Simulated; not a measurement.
Results of a calculation; reference values are marked as such.
Neutral moscovium, 115 electrons, occupied as [Rn] 5f14 6d10 7s2 7p2.75 6f0.25 (fractional occupations, a model configuration).

Level of theory: scalar-relativistic Kohn-Sham, LDA (Slater exchange, Perdew-Wang correlation), spin-polarised, spherical densities, finite nucleus; open shells are filled with parallel spins first (spin-orbit coupling, left out, can overturn this in heavy ions); Fermi nuclear charge, rms radius 6.1 fm (estimated from 0.836 A^(1/3) + 0.57 fm) (a radial shooting solver on a logarithmic mesh with Libxc functionals).

Energy parts (hartree):
total: -50402.5720
kinetic: 68361.5218
electron-nucleus: -135815.1036
Hartree: 17746.0151
exchange-correlation: -695.0053

Orbitals (lengths in bohr, moments of r in powers of bohr):
orbital  occ.  eigenvalue (hartree)      <r^4>
1s up       1             -7596.240  5.229e-08
1s down     1             -7596.239  5.229e-08
2s up       1             -1567.880  6.235e-06
2s down     1             -1567.880  6.235e-06
2p up       3             -1154.480  8.054e-06
2p down     3             -1154.480  8.054e-06
3s up       1             -423.2238  0.0002238
3s down     1             -423.2234  0.0002238
3p up       3             -313.3895  0.0003487
3p down     3             -313.3890  0.0003487
3d up       5             -250.3871  0.0002846
3d down     5             -250.3867  0.0002846
4s up       1             -122.7314   0.004161
4s down     1             -122.7308   0.004160
4p up       3             -87.23734   0.007033
4p down     3             -87.23671   0.007033
4d up       5             -63.31571   0.008577
4d down     5             -63.31507   0.008576
4f up       7             -41.60102   0.007650
4f down     7             -41.60041   0.007650
5s up       1             -32.91566    0.05864
5s down     1             -32.91460    0.05864
5p up       3             -20.97850     0.1106
5p down     3             -20.97739     0.1106
5d up       5             -12.16486     0.1862
5d down     5             -12.16349     0.1862
6s up       1              -6.55614     0.9459
6s down     1              -6.55344     0.9456
5f up       7              -4.17156     0.4021
5f down     7              -4.16977     0.4018
6p up       3              -3.22074      2.404
6p down     3              -3.21753      2.391
6d up       5              -0.86363      10.09
6d down     5              -0.85159      9.572
7s up       1              -0.75455      33.90
7s down     1              -0.72145      32.26
7p up    2.75              -0.23020      207.7
7p down     0              -0.18103      244.0
7d up       0              -0.00958    2091000
7d down     0              -0.00888    2219000
6f up    0.25              -0.00688    3100000
6f down     0              -0.00626    3203000
7f up       0              -0.00095  1.446e+07

The highest occupied level is 6f up at -0.187 eV. The configuration is held as typed, so some empty levels lie below it. Spin moment in Bohr magnetons: 3. The spin density at the nucleus is -135.1 e/bohr^3 (1s -4.0, 2s 1.7, 3s 0.8, 4s 0.0, 5s 0.2, 6s -0.5, 7s -133.3). The electron density at the nucleus is 5.357e+07 e/bohr^3 (large components only). The density falls to 0.001 e/bohr^3 at r = 4.78 bohr. Summed over all electrons, <r^2> = 491.0 bohr^2, which gives a Langevin (diamagnetic) susceptibility term of -389 x 10^-6 cm^3/mol.

Timing: the calculation behind this took 0.52 s of wall time on one thread (processor not recorded).
